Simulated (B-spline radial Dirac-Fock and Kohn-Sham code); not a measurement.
**How core holes in Pu decay**

System: neutral plutonium, configuration 1s2 2s2 2p6 3s2 3p6 3d10 4s2 4p6 4d10 4f14 5s2 5p6 5d10 5f6 6s2 6p6 7s2.

Calculated with a B-spline atomic structure program, using independent-particle rates on relativistic LDA orbitals of the hole state (multipoles up to L = 3, Coulomb Auger matrix elements, transition energies from Dirac-Fock).

Partial widths are in eV. Coster-Kronig decay leaves a hole in the same principal shell; its rates are the weakest part of the model, often 1.5 to 2.5 times too large and more for N holes. Holes without an open Auger channel, or with an unreliable SCF state, are not listed.

```
hole  radiative  Auger  Coster-Kronig  total  fluorescence yield  lifetime (fs)
   K       99.0   2.13              0    101               0.979        0.00651
  L1       2.74   2.27           11.6   16.6               0.166         0.0397
  L2       4.72   3.12           2.56   10.4               0.454         0.0633
  L3       3.96   4.69              0   8.65               0.457         0.0761
  M1      0.132   1.69           18.2   20.1             0.00656         0.0328
  M2      0.142   1.80           13.2   15.1             0.00941         0.0435
  M3      0.159   2.54           8.46   11.2              0.0143         0.0590
  M4      0.209   3.49          0.315   4.01              0.0521          0.164
  M5      0.193   3.74              0   3.93              0.0491          0.167
  N1    0.00786  0.474           14.3   14.8            0.000532         0.0445
  N2    0.00980  0.508           12.6   13.1            0.000747         0.0502
  N3    0.00687  0.575           9.50   10.1            0.000681         0.0653
  N4    0.00468  0.696           5.75   6.45            0.000726          0.102
  N5    0.00360  0.795           5.29   6.09            0.000592          0.108
  N6   0.000147  0.385       0.000595  0.386            0.000382           1.71
  N7   0.000133  0.439              0  0.439            0.000302           1.50
```
